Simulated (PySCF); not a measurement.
Species: C₆H₉NOSi.
Z-matrix (Å and degrees, GFN2-xTB geometry), rows numbered from 1:
```
O 
C   1  1.2042
N   2  1.3544  1  127.91
C   3  1.4097  2  130.10  1     0.08
C   4  1.3347  3  118.29  2   179.90
Si  5  1.8657  4  123.20  3  -179.97
C   6  1.8683  5  101.15  4    -0.09
C   7  1.3265  6  122.33  5     0.06
C   8  1.4937  7  127.80  6     0.01
H   2  1.1089  1  121.84  3  -179.97
H   3  1.0118  2  116.58  1   180.00
H   5  1.0838  4  117.77  3    -0.01
H   6  1.4713  5  111.20  4  -119.37
H   6  1.4713  5  111.19  4   119.21
H   7  1.0817  6  119.60  5  -179.93
H   8  1.0862  7  120.14  6  -179.98
H   9  1.0968  4  108.15  3   -56.30
H   9  1.0968  4  108.14  3    56.44
```

Probes without a nucleus sit at each ring's centroid and 1 Å off its mean plane on both sides; NICS is minus the shielding there, NICSzz its component along the normal. Level: GIAO PBE0/pcSseg-1 (PySCF, non-relativistic, gas phase) on the GFN2-xTB geometry, one conformer.

Ring bond lengths (Å), with Mayer bond orders in brackets: C4–C5 1.335 (1.84), C5–Si6 1.866 (0.91), Si6–C7 1.868 (0.91), C7–C8 1.327 (1.93), C8–C9 1.494 (1.08), C9–C4 1.495 (1.04).

Q: Give the NICS values of each ring in ppm.

A: 
```json
{"ring": "C4–C5–Si6–C7–C8–C9", "type": "6-membered ring with Si; formal bonds 2 double, 4 single", "NICS(0)": "0.1", "NICS(1), two faces": "-1.3 / -1.3", "NICS(1)zz, two faces": "2.0 / 2.0", "rms pucker (Å)": "0.00", "centre to ring atoms, mean (Å)": "1.56"}
```

Q: What do they say, and how far can they be read as aromaticity?

A: 
- C4–C5–Si6–C7–C8–C9: mean NICS(1)zz 2.0 ppm, near zero. Si6, C9 have four or more neighbours, and the NICS criterion for π rings isn't applied.

Q: Give the inner angles of the rings and the Hirshfeld charges of the ring atoms.

A: 
- C4–C5–Si6–C7–C8–C9: C4 126.5° (+0.068 e), C5 123.2° (-0.185 e), Si6 101.1° (+0.323 e), C7 122.3° (-0.155 e), C8 127.8° (-0.024 e), C9 119.0° (-0.073 e); sum 720.0° against 720° for a flat convex ring.

Q: How shielded are the nuclei of the rings and their hydrogens (means over atoms taken as equivalent)?

A: 
```tsv
atoms	environment	σ isotropic (ppm)
C4	vinylic carbon bearing nitrogen	30.5
C5	alkene CH carbon	91.8
Si6	SiH2 silicon	420.9
C7	alkene CH carbon	64.7
C8	alkene CH carbon	33.2
C9	allylic carbon	148.5
H12	vinylic hydrogen	27.03
H13 (×2)	Si–H hydrogen	26.90
H15	vinylic hydrogen	25.62
H16	vinylic hydrogen	24.60
H17 (×2)	methylene hydrogen	27.76
```

Hardware: Arm Neoverse N1, one thread, shared host with 64 logical CPUs at a one-minute load of 56. Cost: 65 s of wall time, 0.94 GiB resident at most. This is the whole shielding run at PBE0/pcSseg-1, SCF included.
